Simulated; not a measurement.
Total energies of CH7AlBN.

```
atom   x (Å)   y (Å)   z (Å)
  N1  -1.848  -0.622  -0.139
  C2  -0.805   0.183   0.187
  B3   0.366  -0.169   1.006
 Al4   1.565   0.418  -0.620
  H5  -1.825  -1.588   0.139
  H6  -2.450  -0.398  -0.910
  H7  -0.935   1.196  -0.197
  H8   1.122   0.793   1.256
  H9   0.593  -1.218   1.530
 H10   2.897  -0.402  -0.899
 H11   1.322   1.808  -1.354
```

Charge 0, multiplicity 1. The bonds changed during the relaxation, so this is another structure than the one it started from. Geometry: relaxed with PBE0-D4/def2-TZVP. It is one conformer, not always the lowest. Basis def2-TZVPP.

RPA on PBE orbitals: Hartree–Fock energy of these orbitals -362.95575 Eh, correlation -1.02893 Eh (frozen core).

```csv
functional,energy without D4 (Eh),D4 term (kJ/mol)
LDA (SPW92),-362.17692,–
PBE,-364.06258,-18.9
revPBE,-364.28309,-59.1
BLYP,-364.31288,-41.9
r2SCAN,-364.26798,-4.6
B97M-V,-364.32153,–
PBE0,-364.10231,-16.0
B3LYP,-364.40628,-30.6
r2SCANh,-364.26027,-4.9
r2SCAN0,-364.24959,-5.4
HSE06 (plane-wave form),-364.08863,-14.8
BHLYP,-364.29341,-23.2
CAM-B3LYP,-364.30390,-16.1
LC-ωPBE,-364.20340,–
ωB97X-V,-364.29069,–
ωB97M-V,-364.28131,–
B2PLYP,-364.13694,–
PBE-QIDH,-363.99187,–
```

B3LYP takes the VWN-RPA correlation (the form of Gaussian; ORCA's B3LYP/G). HSE06 is the plane-wave form, built on full-range PBE exchange. The double hybrids freeze the cores in their second-order part.

LC-ωPBE has ω = 0.4 bohr⁻¹.

Wall-clock times of runs on this molecule (11 atoms): LC-wPBE/def2-TZVPP single point, 3.7 s; PBE0-D4/def2-TZVPP single point, 3.8 s; wB97X-V/def2-TZVPP single point, 12 s; wB97M-V/def2-TZVPP single point, 16 s; PBE0-D4/def2-TZVP relaxation, 51 s; PBE0-D4/def2-TZVP vibrational analysis, 3 min. They ran on 2 threads of Arm Neoverse V1. The hosts were shared, and the program was a development build.
